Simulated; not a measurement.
Cost and result up the ladder for Cu(SMe2)(CN) (C3H6CuNS) (12 atoms). The state is a singlet with charge 0. Geometry: r2SCAN-D4/def2-SVP.

```xyz
12

C     0.712    1.282   -0.989
C    -1.054   -0.891   -1.106
C     0.534   -0.616    3.388
Cu    0.615   -0.583    1.553
N     0.467   -0.625    4.557
S     0.663   -0.504   -0.640
H    -0.074    1.813   -0.433
H     0.600    1.444   -2.071
H     1.698    1.642   -0.665
H    -1.764   -0.267   -0.546
H    -1.178   -0.745   -2.189
H    -1.219   -1.949   -0.859
```

The program on 4 threads of Arm Neoverse V1 on a shared host. Times are rough, and most runs start from the orbitals of an earlier one. ωB97M-V/def2-TZVP serves as the yardstick here, not as an exact answer. Differences are given only for rows in sets of like size (and for xTB, whose basis is part of the method), since another set adds its own error. Binding counts from free atoms at the same level (C triplet, Cu doublet, N quartet, S triplet, H doublet; other spins of the atoms weren't run), without zero-point energy or a counterpoise term.

Correlated methods freeze 18 core orbitals. The rows differ in basis, and correlated rows in double-zeta sets carry the largest basis error. No other spin state of charge 0 was run. Another isomer (singlet) lies 0.34 eV lower at PBE0-D4/def2-TZVP; other spin states weren't run for this one.

Correlated methods converge slowly with the basis, most of all in double-zeta sets.

```csv
level,functions,binding energy per atom (eV),difference from ωB97M-V/def2-TZVP (eV),remarks
r2SCAN-D4/def2-TZVP,242,3.94,0.00,–
CAM-B3LYP-D4/def2-TZVP,242,3.92,-0.01,–
MP2/def2-TZVP,242,3.87,-0.07,test for broken spin undecided
PBE0-D4/def2-SVP,135,3.96,–,–
BHLYP-D4/def2-TZVP,242,3.76,-0.18,–
ωB97M-V/def2-TZVP,242,3.93,0.00,–
CCSD(T)/def2-SVP,135,3.71,–,test for broken spin undecided
PBE-D4/def2-TZVP (with forces),242,4.04,0.11,–
PBE-D4/def2-SVP,135,4.08,–,–
PBE0-D4/def2-TZVP,242,3.93,-0.01,–
```

Task: Estimate how long each takes.

Result: PBE-D4/def2-SVP 1.8 s; PBE0-D4/def2-SVP 2.4 s; PBE-D4/def2-TZVP (with forces) 3.8 s; MP2/def2-TZVP 5 s; BHLYP-D4/def2-TZVP 5.5 s; CAM-B3LYP-D4/def2-TZVP 6 s; PBE0-D4/def2-TZVP 6.5 s; r2SCAN-D4/def2-TZVP 6.5 s; ωB97M-V/def2-TZVP 15 s; CCSD(T)/def2-SVP 23 s. On shared hardware such times vary by a factor of up to 3.
